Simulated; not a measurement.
`B[SiH](C)CO` + HCl → `B[SiH](C)Cl` + CH₃OH  (ligand exchange at the Si–C bond)

Program: an electronic-structure code. Geometries: PBE0-D4/def2-TZVP. ΔE: electronic, gas phase. CBS: MP2 limit from def2 TZ/QZ plus the TZ coupled-cluster correction, frozen cores. This one scheme is used for every species. DFT in def2-TZVPP. B3LYP here is the variant with VWN-RPA as its local correlation; programs differ in this. HSE06 is defined as in plane-wave codes. Each species was taken in one conformer, which may not be the lowest.

Question: Is it downhill or uphill in electronic energy at CCSD(T)/CBS, and by how much? (An estimate is asked.)

Answer: the program gave: Downhill: ΔE = -28.6 kcal/mol.

Question: What do these levels give: r2SCAN-D4, B3LYP-D4, BHLYP-D4, ωB97M-V, r2SCAN, PBE0, r2SCAN0, HSE06, MP2/def2-SVP, CCSD/def2-SVP, MP2/CBS(def2), CCSD/CBS(def2)? (An estimate is asked.)

Answer: the program gave: r2SCAN-D4 -28.9, B3LYP-D4 -28.8, BHLYP-D4 -30.4, ωB97M-V -28.5, r2SCAN -29.1, PBE0 -28.9, r2SCAN0 -29.8, HSE06 -29.0, MP2/def2-SVP -27.8, CCSD/def2-SVP -27.3, MP2/CBS(def2) -30.1, CCSD/CBS(def2) -29.1 kcal/mol.

Question: What do rigid-rotor, harmonic-oscillator terms from PBE0-D4/def2-TZVP frequencies (298.15 K, 1 bar) make of the CCSD(T)/CBS value? (An estimate is asked.)

Answer: the program gave: ΔZPE = +2.7 kcal/mol, ΔH = -26.4 kcal/mol, ΔS = 19 J/(mol·K), ΔG = -27.8 kcal/mol.

Largest T1 diagnostic among the species: 0.011.

In def2-TZVPP, CCSD(T) changes the Hartree–Fock value by +5.5 kcal/mol (the triples alone add +0.5 kcal/mol) and MP2 changes it by +3.9 kcal/mol. The D4 term adds +1.0 kcal/mol with B3LYP and +0.6 kcal/mol with PBE0; it sums over pairs of atoms, weighted by their polarisabilities, and B3LYP, whose exchange is more repulsive, gets the larger term. At CCSD(T), def2-SVP lies +1.9 kcal/mol from the extrapolated value and def2-TZVPP +1.0 kcal/mol.

Wall-clock times of runs on species here (2 to 14 atoms): PBE0-D4/def2-TZVPP single point (4 runs), 0.2 to 4.1 s each; CCSD(T)/def2-SVP single point (4 runs), 0.1 to 5.5 s each; r2SCAN-D4/def2-TZVPP single point (4 runs), 0.6 to 6.5 s each; B97M-V/def2-TZVPP single point (4 runs), 0.7 to 12 s each; PBE0-D4/def2-TZVP relaxation (4 runs), 0.65 to 86 s each; PBE0-D4/def2-TZVP vibrational analysis (4 runs), 1.5 s to 2.7 min each. They ran on 2 to 4 threads of AMD EPYC 9B14 or Arm Neoverse V2 (where recorded). Some hosts were shared, so the times are rough. The program was a development build.
